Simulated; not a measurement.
Reactions of CH$_{4}$ClInO, SMILES `[CH3][In]([OH])[Cl]`.

Isolated molecules relaxed with PBE0-D4/def2-TZVP; ΔE leaves out vibrations. CBS: MP2 limit from def2 TZ/QZ plus the TZ coupled-cluster correction, frozen cores. This one scheme is used for every species. Functionals use def2-TZVPP. Elements past krypton have def2 core potentials. For As, Br, Ga, Ge, In, Se, Sn outer-core shells are correlated without core-valence functions, which leaves a few kJ/mol of doubt a bond. Scalar relativity is left out up to krypton. Each species was taken in one conformer, which may not be the lowest.

| reaction | HF/CBS(def2) (kJ/mol) | ωB97X-V (kJ/mol) | ωB97M-V (kJ/mol) |
| --- | --- | --- | --- |
| `[CH3][In]([OH])[Cl]` + `O[Si](Cl)(Cl)Cl` → `[CH3][In]([Cl])[Cl]` + `O[Si](O)(Cl)Cl` | -140 | -110 | -112 |
| `[CH3][In]([OH])[Cl]` + `CN[AsH]N` → `C[NH][In]([CH3])[Cl]` + `N[AsH]O` | -12 | -12 | -12 |
| `[CH3][In]([OH])[Cl]` + `[NH2][Sn][Br]` → `[CH3][In]([NH2])[OH]` + `[Cl][Sn][Br]` | 34 | 30 | 29 |
| `[CH3][In]([OH])[Cl]` + `[OH][InH][Br]` → `[CH3][In]([Cl])[Br]` + `[OH][InH][OH]` | -7 | -7 | -8 |
| `[CH3][In]([OH])[Cl]` + `[GaH3]` → `[CH3][In]([OH])[GaH2]` + HCl | 86 | 67 | 63 |
| `[CH3][In]([OH])[Cl]` + H₂Se → `[CH3][In]([Cl])[SeH]` + H₂O | -91 | -83 | -87 |
| `[CH3][In]([OH])[Cl]` + NH₃ → `[CH3][In]([NH2])[Cl]` + H₂O | 18 | 16 | 15 |
| `[CH3][In]([OH])[Cl]` + `O[SiH3]` → `[OH][In]([Cl])[O][SiH3]` + CH₄ | -61 | -49 | -45 |
| `[CH3][In]([OH])[Cl]` + `[OH][Ge]([OH])([F])[F]` → `[CH3][In]([OH])[F]` + `[OH][Ge]([OH])([F])[Cl]` | 68 | 50 | 50 |
| `[CH3][In]([OH])[Cl]` + `N[SiH2]N` → `CN[SiH2]N` + `[OH][InH][Cl]` | 55 | 59 | 63 |

Problem. Give the CCSD(T)/CBS values in the same order. (Best estimate.)

Solution. The calculation gave: -107, -10, 26, -7, 57, -90, 13, -51, 50, 71 kJ/mol.

Largest T1 diagnostic: 0.017, for `[OH][InH][OH]`.

Wall times of runs on species here (2 to 12 atoms): PBE0-D4/def2-TZVPP single point (30 runs), 0.2 to 13 s each on 2 to 4 threads, plus one NVIDIA H100 GPU for one of the runs; PBE0-D4/def2-TZVP vibrational analysis (28 runs), 0.8 s to 4.5 min each on 2 to 4 threads, plus one NVIDIA H100 GPU for one of the runs. They ran on various AMD EPYC and Arm Neoverse processors (where recorded). Some hosts and some GPUs were shared, and the program was a development build.
